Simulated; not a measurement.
Q: The mean radii <r> (bohr) of the occupied orbitals of an atom or ion are listed with their occupations. Method: Dirac Kohn-Sham, PBE, spin-unpolarised, spherical densities, point nucleus; computed with a radial shooting solver on a logarithmic mesh with Libxc functionals.

orbital  occ.      <r>
1s1/2       2  0.01044
2s1/2       2  0.04296
2p1/2       2  0.03382
2p3/2       4  0.04655
3s1/2       2   0.1134
3p1/2       2   0.1055
3p3/2       4   0.1282
3d3/2       4   0.1095
3d5/2       6   0.1158
4s1/2       2   0.2438
4p1/2       2   0.2402
4p3/2       4   0.2821
4d3/2       4   0.2739
4d5/2       6   0.2853
4f5/2       6   0.2650
4f7/2       8   0.2703
5s1/2       2   0.4845
5p1/2       2   0.4949
5p3/2       4   0.5758
5d3/2       4   0.6100
5d5/2       6   0.6337
6s1/2       2   0.9544
6p1/2       2    1.007
5f5/2       6   0.7248
5f7/2       3   0.7380
6p3/2       4    1.162
7s1/2       1    1.740

Name the element and its charge. Open shells, if any, fill j = l - 1/2 first.

A: Z = 108, hassium, charge +12: Hs12+ in [Rn] 5f9 7s1. The 1s radius gives Z: for a bare nucleus <r> = (2 gamma + 1)/(2Z) with gamma = sqrt(1 - (Z/c)^2), 0.01033 bohr for Z = 108, and screening makes it slightly larger (0.01044 here). The occupations add up to 96, and the charge is Z minus that.

Cost: the run behind this took 0.34 s on one thread (processor not recorded).
